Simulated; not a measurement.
Lr84+, 19 electrons, occupied as [Ar] 3d1. All-electron calculation, non-relativistic Kohn-Sham, TPSS, spin-polarised, spherical densities, point nucleus; open shells are filled with parallel spins first (spin-orbit coupling, left out, can overturn this in heavy ions); meta-GGA in the generalised Kohn-Sham scheme; relativity is left out, which matters for an element this heavy. Program: a radial shooting solver on a logarithmic mesh with Libxc functionals.

Unscreened Slater integrals over Kohn-Sham orbitals (eV). They are taken over the spin-up orbitals.

integral,value
"F0(3d,3d)",215.53
"F2(3d,3d)",112.75
"F4(3d,3d)",73.268
"F0(3d,3p)",194.91
"F2(3d,3p)",92.545
"G1(3d,3p)",92.107
"G3(3d,3p)",63.488
"F0(3d,3s)",187.23
"G2(3d,3s)",63.967
"F0(3d,2p)",269.23
"F2(3d,2p)",88.775
"G1(3d,2p)",86.603
"G3(3d,2p)",50.289
"F0(3p,3p)",183.14
"F2(3p,3p)",92.119
"F0(3p,3s)",176.82
"G1(3p,3s)",111.38
"F0(3p,2p)",240.72
"F2(3p,2p)",63.696
"G0(3p,2p)",24.680
"G2(3p,2p)",27.753
"F0(3s,3s)",171.79
"F0(3s,2p)",224.90
"G1(3s,2p)",23.717
"F0(2p,2p)",484.84
"F2(2p,2p)",233.27

Derived for the open shells (J is the average intra-shell exchange parameter used in DFT+U). 3d: Racah B = F2/49 - 5 F4/441 = 1.470 eV, C = 35 F4/441 = 5.815 eV, C/B = 3.96, F4/F2 = 0.650, J = (F2 + F4)/14 = 13.29 eV.

Timing: the calculation behind this needed 0.09 s of wall time on one thread (processor not recorded).
